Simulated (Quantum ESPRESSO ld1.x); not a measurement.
Input (ld1.x (Quantum ESPRESSO 7.5)):

```
 &input
    atom='Gd',
    iswitch=1,
    rel=1,
    lsd=1,
    dft='PW',
    config='[Xe] 4f6',
    verbosity='high',
    prefix='ld1',
    max_out_wfc=37,
    file_charge='ld1.rho',
 /
```

Command: `OMP_NUM_THREADS=1 ld1.x < ld1.in > ld1.out`

Output (excerpt):

```
     Program LD1 v.7.5 starts

     --------------------------- All-electron run ----------------------------

     scalar relativistic calculation

     atomic number is 64.00
     dft =PW   lsd =1 sic =0 latt =0  beta=0.20 tr2=1.0E-14
     Exchange-correlation= PW
                           (   1   4   0   0   0   0   0)
     mesh =2097 r(mesh) = 100.39545 a.u. xmin = -8.00 dx = 0.00800
     1 Ry =  13.60569312 eV, c = 137.03599908

     n l     nl                  e(Ry)          e(Ha)          e(eV)
     1 0     1S 1( 1.00)   -3682.515457747   -1841.257728874 -50103.1752388
     2 0     2S 1( 1.00)    -610.963996752    -305.481998376  -8312.5886490
     2 1     2P 1( 3.00)    -544.288350149    -272.144175075  -7405.4202626
     3 0     3S 1( 1.00)    -138.197440820     -69.098720410  -1880.2719702
     3 1     3P 1( 3.00)    -117.543016322     -58.771508161  -1599.2542088
     4 0     4S 1( 1.00)     -30.681666019     -15.340833009   -417.4453324
     4 1     4P 1( 3.00)     -23.853337498     -11.926668749   -324.5411900
     3 2     3D 1( 5.00)     -90.197569199     -45.098784600  -1227.2004470
     5 0     5S 1( 1.00)      -6.796549427      -3.398274713    -92.4717658
     5 1     5P 1( 3.00)      -5.014050660      -2.507025330    -68.2196346
     4 2     4D 1( 5.00)     -14.401451254      -7.200725627   -195.9417263
     4 3     4F 1( 6.00)      -4.102239927      -2.051119964    -55.8138176
     1 0     1S 2( 1.00)   -3682.515575460   -1841.257787730 -50103.1768404
     2 0     2S 2( 1.00)    -610.956703146    -305.478351573  -8312.4894144
     2 1     2P 2( 3.00)    -544.283153174    -272.141576587  -7405.3495541
     3 0     3S 2( 1.00)    -138.010828631     -69.005414315  -1877.7329820
     3 1     3P 2( 3.00)    -117.357964750     -58.678982375  -1596.7364539
     4 0     4S 2( 1.00)     -30.275715921     -15.137857961   -411.9220999
     4 1     4P 2( 3.00)     -23.452896727     -11.726448363   -319.0929157
     3 2     3D 2( 5.00)     -90.052880112     -45.026440056  -1225.2318516
     5 0     5S 2( 1.00)      -6.607584896      -3.303792448    -89.9007724
     5 1     5P 2( 3.00)      -4.870435507      -2.435217753    -66.2656509
     4 2     4D 2( 5.00)     -14.010857079      -7.005428540   -190.6274218
     4 3     4F 2( 0.00)      -3.749083114      -1.874541557    -51.0088743

     final scf error:  7.0E-16 reached in  27 iterations

     Etot =  -22521.554120 Ry,  -11260.777060 Ha, -306421.354016 eV
     Total magnetization:    6.00 Bohr mag.

     Ekin =   24180.660201 Ry,   12090.330101 Ha,  328994.642211 eV
     Encl =  -54753.707512 Ry,  -27376.853756 Ha, -744962.141753 eV
     Eh   =    8530.918712 Ry,    4265.459356 Ha,  116069.062047 eV
     Exc  =    -479.425522 Ry,    -239.712761 Ha,   -6522.916522 eV
```

Run on one thread of a shared host, so times are rough (Intel(R) Xeon(R) Processor @ 2.60GHz): 0.49 s of CPU time, 1.4 s wall, 27 iterations on 2097 mesh points.
